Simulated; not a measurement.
Basis sets compared for trans-MnF2(en)2 (C₄H₁₆F₂MnN₄). Charge 0, multiplicity 6. Geometry r2SCAN-D4/def2-SVP. The program on 2 threads of AMD EPYC 7R13 on a shared host and a share (18 GiB) of an NVIDIA H100 80GB HBM3; times are rough, and most runs start from earlier orbitals.

```xyz
27

Mn    0.2054   -0.1202    0.0365
F    -0.5333   -1.7502   -0.8222
F     1.1452    1.3791    0.9343
N     0.3682   -1.3842    1.9523
C     0.0080   -0.4938    3.0573
C    -1.3540    0.1438    2.8085
N    -1.3535    0.8618    1.5389
H    -0.3155   -2.1300    1.8016
H     1.2711   -1.8289    2.1159
H    -0.0090   -0.9971    4.0446
H     0.7702    0.3034    3.0733
H    -2.1294   -0.6456    2.7729
H    -1.5939    0.7834    3.6834
H    -0.5812    1.5526    1.5224
H    -2.2465    1.3187    1.3627
N    -0.9423    0.5888   -1.9229
C    -0.0108    0.7152   -3.0383
C     1.1590   -0.2462   -2.8632
N     1.8332   -0.0070   -1.5856
H    -1.2475   -0.3967   -1.8261
H    -1.7468    1.2039   -2.0308
H    -0.4696    0.5138   -4.0288
H     0.3683    1.7547   -3.0718
H     0.7629   -1.2747   -2.8157
H     1.8288   -0.1572   -3.7418
H     2.1863    0.9486   -1.4940
H     2.6267   -0.6358   -1.4637
```

The 6-31G sets use Cartesian d functions. Single mean-field runs in def2-TZVP are fitted with def2-universal-jkfit.

Binding counts from free atoms (Mn sextet, F doublet, N quartet, C triplet, H doublet) in the same basis, without a counterpoise term.

```
           level  functions  energy (Eh)  HOMO (eV)  LUMO (eV)  binding per atom (eV)  wall time
       HF/STO-3G         84   -1707.6848      -1.10      13.64                   2.95       20 s
        HF/6-31G        151   -1727.1699      -9.30       3.83                   2.52       18 s
 PBE-D4/def2-SVP        251   -1730.4279      -1.84      -0.08                   3.97       18 s
PBE0-D4/def2-SVP        251   -1730.5148      -4.17       0.88                   3.88       36 s
```

Task: Estimate the rows for PBE-D4/def2-TZVP (with forces), PBE0-D4/def2-TZVP.

Result: 
| level | functions | energy (Eh) | HOMO (eV) | LUMO (eV) | binding per atom (eV) | wall time |
| --- | --- | --- | --- | --- | --- | --- |
| PBE-D4/def2-TZVP (with forces) | 451 | -1731.2616 | -2.36 | -0.67 | 3.92 | 16 s |
| PBE0-D4/def2-TZVP | 451 | -1731.3313 | -4.59 | 0.53 | 3.83 | 18 s |
